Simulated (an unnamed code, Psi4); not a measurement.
Approach curve of the dimer CHF3 ··· H6Si2 (SMILES FC(F)F and [SiH3][SiH3]). Monomers: optimised at B3LYP-D3(BJ) (def2-TZVP), held rigid. Orientation: a higher rigid-body minimum at GFN2-xTB. Only R, the distance of the centres of mass, is varied, so the lowest point isn't the relaxed dimer.

Geometry at R = 3.84 Å (first 5 atoms: monomer A):
```
13

F     -0.9127    -0.7869    -0.5376
C      0.0031     0.0520    -0.0345
F      1.1891    -0.5721    -0.0206
F     -0.3373     0.3466     1.2278
H      0.0577     0.9603    -0.6351
Si     2.6864    -0.3553     3.4338
Si     1.3029    -2.2198     3.1091
H      2.4741     0.6376     2.3525
H      4.1119    -0.7652     3.4277
H      2.3842     0.2892     4.7351
H     -0.1231    -1.8122     3.1306
H      1.5264    -3.2193     4.1819
H      1.5945    -2.8553     1.8010
```

Levels: PBE/def2-TZVP, counterpoise-corrected (Psi4); PBE-D3(BJ)/def2-TZVP, counterpoise-corrected (Psi4); CCSD(T)/aug-cc-pVDZ = CCSD(T) on RHF/aug-cc-pVDZ, frozen core, counterpoise-corrected (unnamed code).

Interaction energies in kcal/mol; the last columns give the difference from CCSD(T):

| R / Å | PBE/def2-TZVP | PBE-D3(BJ)/def2-TZVP | CCSD(T)/aug-cc-pVDZ | PBE/def2-TZVP − CCSD(T)/aug-cc-pVDZ | PBE-D3(BJ)/def2-TZVP − CCSD(T)/aug-cc-pVDZ |
|---|---|---|---|---|---|
| 3.16 | 7.55 | 5.46 | 6.37 | 1.19 | -0.91 |
| 3.47 | 2.61 | 0.90 | 1.40 | 1.21 | -0.50 |
| 3.58 | 1.67 | 0.10 | 0.52 | 1.15 | -0.42 |
| 3.84 | 0.40 | -0.88 | -0.57 | 0.97 | -0.31 |
| 4.07 | -0.09 | -1.12 | -0.87 | 0.78 | -0.25 |
| 4.27 | -0.25 | -1.11 | -0.89 | 0.63 | -0.22 |
| 4.49 | -0.31 | -0.99 | -0.80 | 0.49 | -0.19 |
| 4.90 | -0.25 | -0.69 | -0.56 | 0.31 | -0.13 |
| 5.42 | -0.14 | -0.39 | -0.33 | 0.20 | -0.06 |
| 6.00 | -0.05 | -0.20 | -0.18 | 0.13 | -0.01 |
| 6.98 | -0.01 | -0.07 | -0.07 | 0.06 | 0.00 |
| 8.38 | 0.00 | -0.02 | -0.03 | 0.02 | 0.00 |

PBE/def2-TZVP is furthest from CCSD(T)/aug-cc-pVDZ at 3.47 (1.21 kcal/mol, above); its mean absolute difference over the points is 0.59 kcal/mol.

PBE-D3(BJ)/def2-TZVP is furthest from CCSD(T)/aug-cc-pVDZ at 3.16 (-0.91 kcal/mol, below); its mean absolute difference over the points is 0.25 kcal/mol.
